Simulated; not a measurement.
Geometry optimisation, DFT PBE, scalar-relativistic, plane waves, PAW.

Input file:

```yaml
crystal:
  lattice:
    - [11.518769, 0.0, 0.0]
    - [3.83959, 6.650365, 0.0]
    - [0.0, 0.0, 18.868765]
  atoms:
    - { symbol: H, position: [0.11111112, 0.16666666, 0.05299764] }
    - { symbol: H, position: [0.44444446, 0.16666666, 0.05299764] }
    - { symbol: H, position: [0.77777781, 0.16666666, 0.05299764] }
    - { symbol: H, position: [0.11111112, 0.66666663, 0.05299764] }
    - { symbol: H, position: [0.44444446, 0.66666663, 0.05299764] }
    - { symbol: H, position: [0.77777781, 0.66666663, 0.05299764] }
    - { symbol: Si, position: [0.11111112, 0.16666666, 0.1324941] }
    - { symbol: Si, position: [0.44444446, 0.16666666, 0.1324941] }
    - { symbol: Si, position: [0.77777781, 0.16666666, 0.1324941] }
    - { symbol: Si, position: [0.11111112, 0.66666663, 0.1324941] }
    - { symbol: Si, position: [0.44444446, 0.66666663, 0.1324941] }
    - { symbol: Si, position: [0.77777781, 0.66666663, 0.1324941] }
    - { symbol: Si, position: [-0.11111111, 0.33333332, 0.17403116] }
    - { symbol: Si, position: [0.22222223, 0.33333332, 0.17403116] }
    - { symbol: Si, position: [0.55555558, 0.33333332, 0.17403116] }
    - { symbol: Si, position: [-0.11111111, 0.83333329, 0.17403116] }
    - { symbol: Si, position: [0.22222223, 0.83333329, 0.17403116] }
    - { symbol: Si, position: [0.55555558, 0.83333329, 0.17403116] }
    - { symbol: Si, position: [-0.11111111, 0.33333332, 0.29864233] }
    - { symbol: Si, position: [0.22222223, 0.33333332, 0.29864233] }
    - { symbol: Si, position: [0.55555558, 0.33333332, 0.29864233] }
    - { symbol: Si, position: [-0.11111111, 0.83333329, 0.29864233] }
    - { symbol: Si, position: [0.22222223, 0.83333329, 0.29864233] }
    - { symbol: Si, position: [0.55555558, 0.83333329, 0.29864233] }
    - { symbol: Si, position: [0.0, 0.0, 0.34017939] }
    - { symbol: Si, position: [0.33333335, 0.0, 0.34017939] }
    - { symbol: Si, position: [0.66666669, 0.0, 0.34017939] }
    - { symbol: Si, position: [0.0, 0.49999997, 0.34017939] }
    - { symbol: Si, position: [0.33333335, 0.49999997, 0.34017939] }
    - { symbol: Si, position: [0.66666669, 0.49999997, 0.34017939] }
    - { symbol: H, position: [0.66666669, 0.0, 0.41702597] }
    - { symbol: H, position: [0.0, 0.49999997, 0.41702597] }
    - { symbol: H, position: [0.33333335, 0.49999997, 0.41702597] }
    - { symbol: H, position: [0.66666669, 0.49999997, 0.41702597] }
    - { symbol: C, position: [0.22222223, 0.16666666, 0.41490606] }
    - { symbol: O, position: [0.0, 0.16666666, 0.40854634] }
basis:
  ecutwfc: 420.0
kpoints:
  mp_grid: { grid: [2, 2, 1] }
hamiltonian:
  xc: pbe
  pseudopotentials: { kind: paw, paw: { folder: soft_1 } }
scf:
  occupations: { method: gaussian, width: 0.02 }
  lower_state_search: "off"
relax:
  f_tol: 0.03
  max_steps: 60
  adjacent_minimum: "off"
  constraints: [{ sites: [0, 1, 2, 3, 4, 5, 6, 7, 8, 9, 10, 11] }]
output:
  write_density: true
  write_potential: true
  elf: true
  volumetric_format: npy
```

Command:

```bash
$ dft run input.yaml --threads 2 --pin off --max-ram 5120MiB --backend cpu --events-out ev --progress --plain --runs-dir out
```

Where does it end, and by what steps?

The forces met the threshold. The force dipped under the threshold on the way, but the program's further checks kept it going. Limits of this set-up: thin slab, slab without dipole correction, no dispersion correction for a molecule that may bind weakly. After 29 steps the energy has fallen by 4.917 eV; O36 moved furthest, 3.69 Å. Parted: Si25–O36 (1.82 → 4.50 Å). Joined: C35–O36 (2.56 → 1.15 Å).

```
step  energy less start (eV)  largest force component (eV/Å)  accepted
   0                  0.0000                           2.460       yes
   2                 -1.4011                           1.074       yes
   4                 -2.2679                           1.860       yes
   6                 -2.6455                           8.017        no
   8                 -3.3092                           0.664       yes
  10                 -3.4786                           0.605       yes
  12                 -4.0626                           0.683       yes
  14                 -4.3941                           1.027       yes
  16                 -4.6369                           1.166       yes
  18                 -4.7643                           0.873       yes
  20                 -4.8563                           0.639       yes
  22                 -4.8948                           0.862       yes
  24                 -4.8650                           0.279        no
  26                 -4.9152                           0.129       yes
  28                 -4.9166                           0.013       yes
  29                 -4.9166                           0.013       yes
```

```xyz
36
Lattice="11.5188 0.0000 0.0000 3.8396 6.6504 0.0000 0.0000 0.0000 18.8688" Properties=species:S:1:pos:R:3
H 1.920 1.108 1.000
H 5.759 1.108 1.000
H 9.599 1.108 1.000
H 3.840 4.434 1.000
H 7.679 4.434 1.000
H 11.519 4.434 1.000
Si 1.920 1.108 2.500
Si 5.759 1.108 2.500
Si 9.599 1.108 2.500
Si 3.840 4.434 2.500
Si 7.679 4.434 2.500
Si 11.519 4.434 2.500
Si -0.005 2.217 3.293
Si 3.839 2.215 3.257
Si 7.681 2.217 3.267
Si 1.919 5.546 3.299
Si 5.761 5.543 3.278
Si 9.599 5.541 3.250
Si 0.008 2.095 5.654
Si 3.811 2.301 5.618
Si 7.677 2.222 5.624
Si 2.036 5.593 5.666
Si 5.543 5.580 5.640
Si 9.681 5.492 5.608
Si -0.018 0.025 6.838
Si 3.804 -0.029 6.110
Si 7.729 0.001 6.393
Si 1.856 3.352 6.392
Si 5.768 3.351 6.389
Si 9.627 3.280 6.391
H 7.660 0.006 7.897
H 1.930 3.310 7.895
H 5.738 3.335 7.894
H 9.588 3.336 7.894
C 3.835 -0.003 7.961
O 3.867 -0.015 9.108
```

Time of the run: 8.9 min on 2 threads of Arm Neoverse V1 (shared host), peak memory 2.2 GiB.
